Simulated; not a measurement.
Geometry optimisation, DFT PBE, scalar-relativistic, plane waves, PAW.

input.yaml

```yaml
crystal:
  lattice:
    - [6.463304, 0.0, 0.0]
    - [0.0, 6.463304, 0.0]
    - [0.0, 0.0, 6.463304]
  atoms:
    - { symbol: O, position: [0.6929384, 0.3175777, 0.3877355] }
    - { symbol: H, position: [0.567405, 0.2903451, 0.3105568] }
    - { symbol: H, position: [0.6632128, 0.2652018, 0.5249579] }
    - { symbol: O, position: [0.8571018, 0.7850446, 0.2166476] }
    - { symbol: H, position: [0.7675486, 0.8644115, 0.1264371] }
    - { symbol: H, position: [0.9434941, 0.706913, 0.1223679] }
    - { symbol: O, position: [0.3644615, 0.54081, 0.3295039] }
    - { symbol: H, position: [0.3681211, 0.6114829, 0.1974101] }
    - { symbol: H, position: [0.2200122, 0.5454663, 0.3691212] }
    - { symbol: S, position: [0.1441349, 0.1786736, 0.7284167] }
    - { symbol: H, position: [0.1137197, 0.2542824, 0.918961] }
    - { symbol: H, position: [0.1009046, 0.3594172, 0.6367008] }
    - { symbol: S, position: [0.5475809, 0.588863, 0.7503549] }
    - { symbol: H, position: [0.6233216, 0.6391207, 0.564112] }
    - { symbol: H, position: [0.3511507, 0.5905112, 0.6843139] }
    - { symbol: S, position: [0.3643067, -0.0379263, 0.3284202] }
    - { symbol: H, position: [0.2756451, 0.1492788, 0.3349228] }
    - { symbol: H, position: [0.2415287, -0.1040794, 0.1751287] }
basis:
  ecutwfc: 420.0
kpoints:
  mp_grid: { grid: [1, 1, 1] }
hamiltonian:
  xc: pbe
scf:
  occupations: { method: fermi_dirac, width: 0.02 }
  lower_state_search: "off"
relax:
  f_tol: 0.3
  max_steps: 15
  adjacent_minimum: "off"
```

Launched with:

```bash
$ dft run input.yaml --threads 1 --pin off --max-ram 3072MiB --backend cpu --events-out ev --progress --plain --runs-dir out
```

**Question.** Where does it end, and by what steps?

**Answer.** It did not converge within its limit. The force dipped under the threshold on the way, but the program's further checks kept it going. Limits of this set-up: coarse k mesh. After 14 steps the energy has fallen by 2.066 eV; H9 moved furthest, 1.57 Å.

| step | energy less start (eV) | largest force component (eV/Å) | accepted |
| --- | --- | --- | --- |
| 0 | 0.0000 | 1.076 | yes |
| 1 | -0.5204 | 1.186 | yes |
| 2 | -0.7708 | 1.357 | yes |
| 3 | -0.9996 | 1.406 | yes |
| 4 | -1.2034 | 1.234 | yes |
| 5 | -1.3734 | 1.042 | yes |
| 6 | -1.5633 | 0.843 | yes |
| 7 | -1.7144 | 0.494 | yes |
| 8 | -1.8142 | 0.501 | yes |
| 9 | -1.8573 | 0.623 | yes |
| 10 | -1.9165 | 0.310 | yes |
| 11 | -1.9652 | 0.256 | yes |
| 12 | -2.0051 | 0.425 | yes |
| 13 | -2.0340 | 0.611 | yes |
| 14 | -2.0664 | 0.643 | yes |

```xyz
18
Lattice="6.4633 0.0000 0.0000 0.0000 6.4633 0.0000 0.0000 0.0000 6.4633" Properties=species:S:1:pos:R:3
O 5.168 1.245 2.283
H 5.095 1.910 1.555
H 4.725 1.675 3.055
O 5.310 4.963 1.307
H 5.153 5.888 1.600
H 4.865 4.890 0.445
O 1.123 3.413 1.305
H 1.785 4.013 0.922
H 0.329 3.995 1.369
S 1.102 1.131 5.376
H 0.855 2.115 6.288
H 0.576 1.841 4.352
S 4.170 3.274 4.750
H 4.607 4.218 3.880
H 2.880 3.477 4.409
S 2.281 -0.119 2.369
H 2.065 1.207 2.187
H 0.954 -0.368 2.356
```

Time of the run: 18 s on 1 thread of Arm Neoverse V2 (shared host), peak memory 0.33 GiB.
